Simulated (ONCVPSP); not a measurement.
# How hard is this gadolinium (Gd) ONCV potential?

* Element: Gd
* Generator: ONCVPSP 4.0.1
* Type: optimised norm-conserving Vanderbilt (ONCV)
* Functional: PBE
* Relativity: fully relativistic
* Frozen core: [Kr] 4d10
* Valence charge: 18
* Reference configuration: 4f7 5s2 5p6 5d1 6s2
* Partial waves: 5s+6s: rc 2.45 bohr, ncon 3, nbas 7, qcut 4.6 1/bohr, 2 projectors; 5p: rc 1.85 bohr, ncon 3, nbas 7, qcut 7 1/bohr, 2 projectors, debl 2.7 Ha; 5d: rc 2.55 bohr, ncon 3, nbas 6, qcut 3.7 1/bohr, 1 projector; 4f: rc 1.00 bohr, ncon 4, nbas 9, qcut 14.5 1/bohr, 2 projectors, debl 1.3 Ha
* Local potential: polynomial inside 0.85 bohr (lpopt 2, dvloc0 0 Ha)
* Core correction: Teter function, fcfact 3, rcfact 1.05

Open shells are filled in proportion to 2j + 1.

Problem. For each optimised wave give the share of its norm inside rc, the residual kinetic energy above qcut (Ha) and the cutoffs (Ha) for errors of 10, 1, 0.1 and 0.01 mHa per electron.

Solution.

```tsv
wave	norm inside rc	residual KE	10 mHa	1 mHa	0.1 mHa	0.01 mHa
5s	0.982	2.1e-06	2.9	4.1	7.6	9.3
6s	0.106	7.1e-06	2.4	4.5	8.4	10.5
5p j=3/2	0.720	1.6e-06	11.2	16.3	19.6	22.4
p projector 2 j=3/2	0.089	5.8e-06	11.4	17.3	21.0	23.9
5p j=1/2	0.780	1.8e-06	9.9	16.1	19.6	22.5
p projector 2 j=1/2	0.094	7.3e-06	9.0	17.2	21.1	24.1
5d j=5/2	0.491	9.0e-04	5.0	7.0	18.3	30.8
5d j=3/2	0.521	1.1e-03	5.2	7.3	19.0	34.1
4f j=7/2	0.702	9.1e-04	91.1	104.2	325.5	431.4
f projector 2 j=7/2	0.059	1.9e-04	80.9	95.8	110.7	208.8
4f j=5/2	0.711	9.5e-04	91.3	104.5	326.8	431.6
f projector 2 j=5/2	0.057	1.9e-04	81.0	95.9	110.9	209.6
```

The occupied waves need 104 Ha and 327 Ha for 1 and 0.1 mHa. Note: ghosts flagged at negative energy: s at -50.6 eV; GHOST(+) flagged for d3/2 at 114.4 eV, p3/2 at 144.9 eV, p1/2 at 156.7 eV. A true bound ghost makes a file unfit for plane-wave use. 2 of 4 tests not solved or not reliable.

Timing: the ONCVPSP run behind this took 10 s (wall time) on one thread (processor not recorded).
